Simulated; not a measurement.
Calculated with an electronic-structure code (gas phase, PBE0-D4/def2-TZVP geometries, no zero-point term in ΔE). CBS: MP2 limit from def2 TZ/QZ plus the TZ coupled-cluster correction, frozen cores. DFT in def2-TZVPP. One conformer a species, not always the lowest.

Consider the formal exchange of groups at the Si–O bond: `CO[SiH](O)O[SiH3]` + `CC(F)C(F)F` → `C[SiH](O)O[SiH3]` + `COC(F)C(F)F`.

`CO[SiH](O)O[SiH3]`:

Z-matrix (Å, degrees):
```
C
O 1 1.410
H 1 1.091 2 108.3
H 1 1.096 2 111.7 3 119.4
H 1 1.094 2 111.0 3 -119.2
Si 2 1.631 1 124.1 3 -167.3
O 6 1.622 2 112.6 1 -65.0
O 6 1.631 2 106.8 1 176.4
H 6 1.477 2 109.8 1 53.7
Si 7 1.640 6 142.6 2 -89.1
H 8 0.958 6 117.1 2 -24.3
H 10 1.486 7 110.8 6 40.0
H 10 1.484 7 107.7 6 159.5
H 10 1.484 7 110.2 6 -81.2
```

`CC(F)C(F)F`:

Cartesian coordinates in Å:
```
C -0.165 -1.275 -0.120
C -0.287 0.073 0.535
F 0.356 0.067 1.761
C 0.324 1.202 -0.274
F -0.417 1.390 -1.395
F 1.584 0.898 -0.660
H 0.883 -1.533 -0.270
H -0.633 -2.033 0.508
H -0.668 -1.266 -1.089
H -1.335 0.336 0.716
H 0.358 2.140 0.289
```

`C[SiH](O)O[SiH3]`:

```xyz
13

C    -0.669    1.259    1.292
Si   -0.912    0.408   -0.331
O    -1.889   -0.881   -0.035
O     0.519   -0.073   -0.964
Si    1.831   -1.017   -0.727
H    -1.624    1.608    1.690
H    -0.006    2.120    1.183
H    -0.226    0.576    2.022
H    -1.520    1.287   -1.361
H    -2.220   -1.374   -0.786
H     2.241   -1.000    0.703
H     2.941   -0.495   -1.562
H     1.534   -2.418   -1.124
```

`COC(F)C(F)F`:

Cartesian coordinates in Å:
```
C 1.266 1.345 -0.451
O 0.818 0.027 -0.193
C -0.513 -0.065 0.074
F -1.271 0.220 -1.036
C -0.799 -1.493 0.519
F -2.083 -1.574 0.936
F -0.635 -2.350 -0.504
H 1.005 2.013 0.379
H 2.349 1.295 -0.547
H 0.835 1.733 -1.377
H -0.833 0.637 0.859
H -0.138 -1.788 1.340
```

CCSD(T)/CBS gives +126.9 kJ/mol.

Question: Another level gave +120.9 kJ/mol. Which?
A. PBE0-D4/def2-TZVPP
B. MP2/def2-TZVPP
C. ωB97M-V/def2-TZVPP
D. HF/def2-TZVPP

Answer: C. ωB97M-V 120.9, MP2/def2-TZVPP 127.7, PBE0-D4 115.6, HF/def2-TZVPP 132.7 kJ/mol.

Largest T1 diagnostic among the species: 0.012.

In def2-TZVPP, CCSD(T) changes the Hartree–Fock value by −8.9 kJ/mol (the triples alone add −2.3 kJ/mol) and MP2 changes it by −5.0 kJ/mol. From PBE to PBE0 (25 % exact exchange), in def2-TZVPP and without D4, ΔE moves by +5.9 kJ/mol.

CCSD(T)/CBS has its own doubt, a few kJ/mol and more with outer-core shells, so smaller differences from it don't rank the levels.

Wall-clock times of runs on species here (11 to 14 atoms): PBE0-D4/def2-TZVPP single point (4 runs), 2.2 to 3.3 s each on 2 to 8 threads, plus one NVIDIA H100 GPU for 2 of the runs; B97M-V/def2-TZVPP single point (2 runs), 6.5 to 12 s each on 4 to 8 threads; PBE0-D4/def2-TZVP relaxation (4 runs), 22 s to 2.2 min each on 2 to 8 threads, plus one NVIDIA H100 GPU for 2 of the runs; CCSD(T)/def2-TZVPP single point (4 runs), 6.5 s to 6 min each on 2 to 8 threads, plus one NVIDIA H100 GPU for 2 of the runs. They ran on various AMD EPYC and Arm Neoverse processors. The hosts and some GPUs were shared, so the times are rough. The program was a development build.
